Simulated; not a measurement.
Reactions of C$_{3}$H$_{8}$Si (`C=C(C)[SiH3]`).

Calculated with an electronic-structure code (gas phase, PBE0-D4/def2-TZVP geometries, no zero-point term in ΔE). CBS: MP2 limit from def2 TZ/QZ plus the TZ coupled-cluster correction, frozen cores. This one scheme is used for every species. DFT in def2-TZVPP. Triplets are unrestricted, without spin–orbit coupling. Scalar relativity is left out up to krypton. One conformer a species, not always the lowest.

| reaction | PBE0-D4 (eV) | r2SCAN-D4 (eV) |
| --- | --- | --- |
| `C=C(C)[SiH3]` + `COC=O` → `COC(C)=O` + `C=C[SiH3]` | -0.19 | -0.21 |
| `C=C(C)[SiH3]` → `C=C[SiH3]` + `[CH2]` (triplet) | 4.60 | 4.39 |
| `C=C(C)[SiH3]` + `C[O][ZnH]` → `[SiH3]C[O][ZnH]` + `C=CC` | 0.09 | 0.07 |
| `C=C(C)[SiH3]` → `C=CC` + `[SiH2]` | 2.53 | 2.61 |
| `C=C(C)[SiH3]` + `[NH2][AlH2]` → `C=C([SiH3])[NH][AlH2]` + CH₄ | -0.01 | -0.02 |

Give the CCSD(T)/CBS values in the same order. (Estimate.)

The calculation gave: -0.21, 4.60, 0.11, 2.41, 0.08 eV.

Largest T1 diagnostic: 0.017, for `C[O][ZnH]`.

Wall times of runs on species here: PBE0-D4/def2-TZVP vibrational analysis (10 runs), 0.9 s to 3 min each. They ran on 2 to 4 threads of various AMD EPYC, Arm Neoverse and Intel Xeon processors (where recorded). Some shared hosts; development build.
